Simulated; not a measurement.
`C[Se]B(C)F` + H–F → `C[Se]B(F)F` + CH₄  (ligand exchange at a B–C bond)

Program: an electronic-structure code. Geometries: PBE0-D4/def2-TZVP. ΔE: electronic, gas phase. CBS: MP2 limit from def2 TZ/QZ plus the TZ coupled-cluster correction, frozen cores. This one scheme is used for every species. Functionals use def2-TZVPP. B3LYP here is the variant with VWN-RPA as its local correlation; programs differ in this. HSE06 is defined as in plane-wave codes. For Se outer-core shells are correlated without core-valence functions, which leaves a few kJ/mol of doubt a bond. Scalar relativity is left out up to krypton. One conformer a species, not always the lowest.

`C[Se]B(C)F`:

```xyz
11

C     1.489   -0.116   -1.128
Se   -0.343   -0.028   -1.791
B    -1.335    0.066   -0.126
C    -0.748    0.073    1.318
F    -2.657    0.143   -0.281
H     2.132   -0.153   -2.005
H     1.634   -1.016   -0.534
H     1.724    0.771   -0.544
H     0.323   -0.113    1.380
H    -0.951    1.046    1.780
H    -1.269   -0.670    1.930
```

H–F:

```xyz
2

F    -0.048   -0.057    0.454
H     0.048    0.057   -0.454
```

`C[Se]B(F)F`:

Cartesian coordinates in Å:
```
C -0.325 1.172 -0.494
Se 1.207 0.342 0.387
B 0.463 -1.424 0.628
F -0.756 -1.735 0.225
F 1.180 -2.365 1.212
H -0.031 2.196 -0.715
H -1.183 1.169 0.173
H -0.554 0.645 -1.416
```

CH₄:

Cartesian coordinates in Å:
```
C 0.000 0.000 0.000
H 0.321 -0.631 -0.828
H 0.875 0.408 0.505
H -0.583 -0.593 0.704
H -0.613 0.816 -0.382
```

| level | ΔE (kcal/mol) |
| --- | --- |
| PBE-D4 | -32.2 |
| B3LYP-D4 | -34.5 |
| HSE06-D4 | -32.3 |
| ωB97M-V | -33.9 |
| B2PLYP | -35.1 |
| PBE0 | -33.2 |
| HSE06 | -33.2 |
| CCSD(T)/def2-SVP | -38.2 |

What does CCSD(T)/CBS give? (Best estimate.)

The calculation gave: -31.9 kcal/mol. The listed levels differ from it by -0.3, -2.6, -0.4, -2.0, -3.2, -1.3, -1.3, -6.3 kcal/mol.

Largest T1 diagnostic among the species: 0.011.

Leaving LDA and LC-ωPBE aside and taking each functional with its dispersion term where it has one, the values, not all of them listed here, spread over 4.3 kcal/mol, from B97M-V to revPBE-D4. LDA lies +0.9 kcal/mol from PBE without D4. The D4 term adds +1.6 kcal/mol with B3LYP and +0.9 kcal/mol with PBE0; it sums over pairs of atoms, weighted by their polarisabilities, and B3LYP, whose exchange is more repulsive, gets the larger term.

CCSD(T)/CBS has its own doubt, a few kJ/mol and more with outer-core shells, so smaller differences from it don't rank the levels.

Wall times of runs on species here (2 to 11 atoms): revPBE-D4/def2-TZVPP single point (4 runs), 0.15 to 4.1 s each on 2 to 4 threads; PBE0-D4/def2-TZVPP single point (4 runs), 0.15 to 6 s each on 2 to 4 threads; LC-wPBE/def2-TZVPP single point, 2.2 s on 4 threads; wB97M-V/def2-TZVPP single point (4 runs), 0.55 to 22 s each on 2 to 4 threads; PBE0-D4/def2-TZVP relaxation (4 runs), 0.76 to 46 s each on 2 to 4 threads; CCSD(T)/def2-TZVPP single point (4 runs), 0.25 s to 8.1 min each on 2 to 4 threads. The processor was Arm Neoverse V1 (where recorded). Some hosts were shared with other jobs. The program was a development build.
